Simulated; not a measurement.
Reaction (cleavage of the Al–Si bond): `[SiH3][Al]1[CH2][SiH2]1` + H–F → `[F][Al]1[CH2][SiH2]1` + SiH₄

Calculated with an electronic-structure code (gas phase, PBE0-D4/def2-TZVP geometries, no zero-point term in ΔE). CCSD(T)/CBS adds triple-zeta CCSD(T) − MP2 to the extrapolated MP2 energy (def2 sets, frozen cores). This one scheme is used for every species. DFT in def2-TZVPP.

`[SiH3][Al]1[CH2][SiH2]1`:

```xyz
11

Si   -1.991   -1.334    1.100
Al   -0.121   -0.264   -0.058
C     0.842    1.442   -0.160
Si    1.772    0.243   -1.330
H    -1.486   -1.917    2.376
H    -3.064   -0.356    1.431
H    -2.588   -2.434    0.295
H     0.260    2.189   -0.715
H     1.389    1.939    0.640
H     1.874    0.640   -2.761
H     3.113   -0.148   -0.817
```

H–F:

Cartesian coordinates in Å:
```
F -0.299 -0.129 0.324
H 0.299 0.129 -0.324
```

`[F][Al]1[CH2][SiH2]1`:

Z-matrix (Å, degrees):
```
C
Al 1 1.927
Si 1 1.948 2 73.3
H 1 1.101 2 106.3 3 -105.1
H 1 1.089 2 134.4 3 116.0
F 2 1.644 1 141.9 3 -178.5
H 3 1.489 1 118.5 2 -125.8
H 3 1.489 1 111.5 2 106.6
```

SiH₄:

```xyz
5

Si    0.000    0.000    0.000
H     0.041    1.361    0.591
H     0.399    0.068   -1.428
H    -1.378   -0.543    0.103
H     0.938   -0.886    0.734
```

```
             level  ΔE (kJ/mol)
         r2SCAN-D4       -160.8
           ωB97M-V       -169.7
         CAM-B3LYP       -178.2
SCS-MP2/def2-TZVPP       -174.1
```

Question: What does CCSD(T)/CBS give? (Estimate.)

Answer: The calculation gave: -160.8 kJ/mol. The listed levels differ from it by 0.0, -8.9, -17.4, -13.3 kJ/mol.

Largest T1 diagnostic among the species: 0.014.

The D4 term adds +5.6 kJ/mol with B3LYP and +3.3 kJ/mol with PBE0; it sums over pairs of atoms, weighted by their polarisabilities, and B3LYP, whose exchange is more repulsive, gets the larger term. In def2-TZVPP, CCSD(T) changes the Hartree–Fock value by +22.3 kJ/mol (the triples alone add +3.3 kJ/mol) and MP2 changes it by +14.7 kJ/mol.

B3LYP here is the variant with VWN-RPA as its local correlation; programs differ in this.

CCSD(T)/CBS has its own doubt, a few kJ/mol and more with outer-core shells, so smaller differences from it don't rank the levels.

Wall times of runs on species here (2 to 11 atoms): PBE0-D4/def2-TZVPP single point (4 runs), 0.15 to 6 s each; r2SCAN-D4/def2-TZVPP single point (4 runs), 0.5 to 9.5 s each; B97M-V/def2-TZVPP single point (4 runs), 0.45 to 17 s each; CCSD(T)/def2-TZVPP single point (4 runs), 0.25 s to 9.7 min each; PBE0-D4/def2-TZVP relaxation (4 runs), 0.76 to 53 s each; PBE0-D4/def2-TZVP vibrational analysis (4 runs), 1.2 s to 4.2 min each. They ran on 2 threads of Arm Neoverse V1 or Intel Xeon 6975P-C (where recorded). Some hosts were shared, and the program was a development build.
